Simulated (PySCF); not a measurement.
C8H16GaN.
Bonds: C1–C2, C2–C3, C3–N4, N4–Ga5, Ga5–C6, C6–C7, C7–C8, C8–C9, N4–C10, C1–C10, Ga5–C9. Hydrogens: H11, H12 on C1; H13, H14 on C2; H15, H16 on C3; H17, H18 on C6; H19, H20 on C7; H21, H22 on C8; H23, H24 on C9; H25, H26 on C10.

NICS is the negative of the GIAO shielding at a point without a nucleus: at the ring centre (0) and 1 Å above and below it (1); zz is the component along the ring normal. Level: GIAO PBE/pcSseg-1 (PySCF, non-relativistic, gas phase) on the PBE0-D3(BJ)/def2-SVP geometry, one conformer. Spin–orbit coupling is left out although an atom past zinc is present.

Ring bond lengths (Å): C1–C2 1.544, C2–C3 1.540, C3–N4 1.447, N4–C10 1.447, C10–C1 1.538; Ga5–C6 1.982, C6–C7 1.537, C7–C8 1.541, C8–C9 1.537, C9–Ga5 1.981.

What do the NICS probes read (ppm)?

```csv
ring,type,NICS(0),"NICS(1), two faces","NICS(1)zz, two faces",rms pucker (Å),"centre to ring atoms, mean (Å)"
C1–C2–C3–N4–C10,5-membered ring with N; formal bonds all single,-6.7,-4.6 / -3.4,-5.2 / -6.3,0.17,1.26
Ga5–C6–C7–C8–C9,5-membered ring with Ga; formal bonds all single,-3.9,-3.2 / -3.3,-1.5 / -1.8,0.19,1.43
```

What do they say, and how far can they be read as aromaticity?

- C1–C2–C3–N4–C10: mean NICS(1)zz -5.8 ppm, shielded. C1, C2, C3, C10 have four or more neighbours, and the NICS criterion for π rings isn't applied.
- Ga5–C6–C7–C8–C9: mean NICS(1)zz -1.6 ppm, near zero. C6, C7, C8, C9 have four or more neighbours, and the NICS criterion for π rings isn't applied.

How shielded are the nuclei of the rings and their hydrogens (means over atoms taken as equivalent)?

```json
{"atoms": "C1 (×2)", "environment": "ring CH2 carbon", "σ isotropic (ppm)": "151.9", "principal values of the symmetric part, first atom (ppm)": "126.2, 159.4, 169.8"}
{"atoms": "C3 (×2)", "environment": "sp3 carbon bound to nitrogen", "σ isotropic (ppm)": "122.9", "principal values of the symmetric part, first atom (ppm)": "89.7, 116.7, 162.6"}
{"atoms": "N4", "environment": "nitrogen bonded to 2 C and Ga", "σ isotropic (ppm)": "124.9", "principal values of the symmetric part, first atom (ppm)": "15.5, 152.4, 206.7"}
{"atoms": "Ga5", "environment": "gallium bonded to 2 C and N", "σ isotropic (ppm)": "1093.7", "principal values of the symmetric part, first atom (ppm)": "1006.4, 1060.4, 1214.2"}
{"atoms": "C6 (×2)", "environment": "ring CH2 carbon", "σ isotropic (ppm)": "171.1", "principal values of the symmetric part, first atom (ppm)": "157.4, 166.3, 189.6"}
{"atoms": "C7 (×2)", "environment": "ring CH2 carbon", "σ isotropic (ppm)": "148.3", "principal values of the symmetric part, first atom (ppm)": "133.9, 149.7, 160.8"}
{"atoms": "H11 (×4)", "environment": "methylene hydrogen", "σ isotropic (ppm)": "29.62", "principal values of the symmetric part, first atom (ppm)": "24.8, 27.1, 36.9"}
{"atoms": "H15 (×4)", "environment": "methylene hydrogen", "σ isotropic (ppm)": "27.75", "principal values of the symmetric part, first atom (ppm)": "21.5, 27.5, 35.0"}
{"atoms": "H17 (×4)", "environment": "methylene hydrogen", "σ isotropic (ppm)": "30.80", "principal values of the symmetric part, first atom (ppm)": "25.4, 28.6, 37.3"}
{"atoms": "H19 (×4)", "environment": "methylene hydrogen", "σ isotropic (ppm)": "29.53", "principal values of the symmetric part, first atom (ppm)": "25.3, 28.0, 37.1"}
```

How do the values depend on the level or the medium?

| level | NICS(0), C1–C2–C3–N4–C10 | mean NICS(1)zz, C1–C2–C3–N4–C10 | NICS(0), Ga5–C6–C7–C8–C9 | mean NICS(1)zz, Ga5–C6–C7–C8–C9 |
| --- | --- | --- | --- | --- |
| PBE/pcSseg-1, gas | -6.7 | -5.8 | -3.9 | -1.6 |
| PBE0/pcSseg-1, gas | -6.9 | -5.8 | -4.0 | -1.5 |

The geometry is the same throughout.

Wall-clock times with 26 atoms in the input: PBE0/pcSseg-1 NMR shielding, 99 s; PBE/pcSseg-1 NMR shielding, 1.8 min. They ran on one thread of Arm Neoverse V1. This isn't a like-for-like benchmark. The hosts were shared with other jobs, which can slow a run.
